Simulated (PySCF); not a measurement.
HO, charge -1, singlet, at a GFN2-xTB geometry (a state made from the parent by changing its charge); CCSD/def2-SVP (PySCF).

Starting point, a job that works:

PySCF was given this input:
```python
from pyscf import gto, scf, cc

mol = gto.Mole()
mol.atom = '''
    O    -0.000000   -0.000000   -0.108754
    H     0.000000    0.000000    0.870033
'''
mol.basis = 'def2-svp'
mol.charge = -1
mol.spin = 0
mol.verbose = 3
mol.build()

mf = scf.RHF(mol)
mf.kernel()

mycc = cc.CCSD(mf)
mycc.kernel()
print('E(CCSD) = %.10f' % mycc.e_tot)
mf.analyze()
```

It converges to -75.47208 Eh.

Edit:
```diff
 mol.spin = 0
+mol.max_memory = 4
 mol.build()
```

What happens when this is run?

max_memory was typed in GB, but PySCF reads MB. The program accepts it and gives the same energy as the correct input, -75.47208 Eh, so here the slip does no harm.

Edit:
```diff
 mf = scf.RHF(mol)
-mf.kernel()
```

What happens when this is run?

The SCF wasn't run ahead of the correlated step. The program accepts it and gives the same energy as the correct input, -75.47208 Eh, so here the slip does no harm.

Edit:
```diff
 mf = scf.RHF(mol)
+mf.max_cycle = 2
 mf.kernel()
```

Predict the outcome of the edited job.

The correlated step ran on an unconverged SCF. The run doesn't converge: `SCF not converged.`.
